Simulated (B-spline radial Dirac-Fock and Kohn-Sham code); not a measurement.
# Electron momentum distribution of Pu⁷⁴⁺: Compton profiles

System: the Pu⁷⁴⁺ ion, configuration 1s2 2s2 2p6 3s2 3p6 3d2.

Method: the impulse approximation on Dirac-Fock orbitals of the configuration average with a finite nucleus. Computed with a radial B-spline solver. pz is in atomic units of momentum; subshell profiles are per electron, for a selection of subshells; open shells are spread over both j values by their weights.

```
  pz   J total  J 1s1/2   J 2p3/2   J 3s1/2   J 3d5/2
   0    0.4941  0.00718    0.0147    0.0523    0.0224
0.92    0.4928  0.00718    0.0147    0.0517    0.0224
 1.3    0.4914  0.00717    0.0147    0.0511    0.0224
 1.9    0.4884  0.00717    0.0147    0.0498    0.0224
 2.8    0.4817  0.00716    0.0147    0.0470    0.0224
   4    0.4688  0.00715    0.0147    0.0421    0.0224
 5.8    0.4413  0.00712    0.0146    0.0332    0.0223
 8.4    0.3876  0.00705    0.0145    0.0205    0.0220
  12    0.3018  0.00692    0.0141   0.00905    0.0204
  18    0.1862  0.00661    0.0126   0.00459    0.0144
  26    0.1093  0.00608   0.00941   0.00388   0.00631
  37   0.06004  0.00519   0.00513   0.00124   0.00150
  53   0.02662  0.00387   0.00175  0.000184  0.000185
  77   0.01003  0.00231  0.000347  0.000142  1.26e-05
 110  0.003689  0.00110  5.14e-05  7.99e-05    < 1e-6
```

J(0) = 0.4941. The 3p3/2 subshell gives the largest part, 27 %.

Mean momentum ⟨p⟩ by subshell (a.u.): 1s1/2 116, 2s1/2 41.6, 2p1/2 53.7, 2p3/2 42.8, 3s1/2 21.9, 3p1/2 25.9, 3p3/2 22.7, 3d3/2 27.0, 3d5/2 26.1.
